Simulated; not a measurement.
Neutral zinc, 30 electrons, occupied as [Ar] 3d10 4p2 (not the ground configuration). All-electron calculation, scalar-relativistic Kohn-Sham, SCAN, spin-unpolarised, spherical densities, finite nucleus; meta-GGA in the generalised Kohn-Sham scheme; Fermi nuclear charge, rms radius 3.9283 fm. Program: a radial shooting solver on a logarithmic mesh with Libxc functionals.

X-ray form factor f0, the Fourier transform of the density (f0(0) = 30):

| sin(theta)/lambda (1/angstrom) | f0 (electrons) |
|---|---|
| 0.05 | 29.216 |
| 0.1 | 27.554 |
| 0.15 | 25.813 |
| 0.2 | 24.121 |
| 0.25 | 22.422 |
| 0.3 | 20.716 |
| 0.4 | 17.439 |
| 0.5 | 14.577 |
| 0.6 | 12.254 |
| 0.8 | 9.127 |
| 1 | 7.427 |
| 1.25 | 6.267 |
| 1.5 | 5.467 |
| 2 | 4.056 |

Timing: the calculation behind this took 0.09 s of wall time on one thread (processor not recorded).
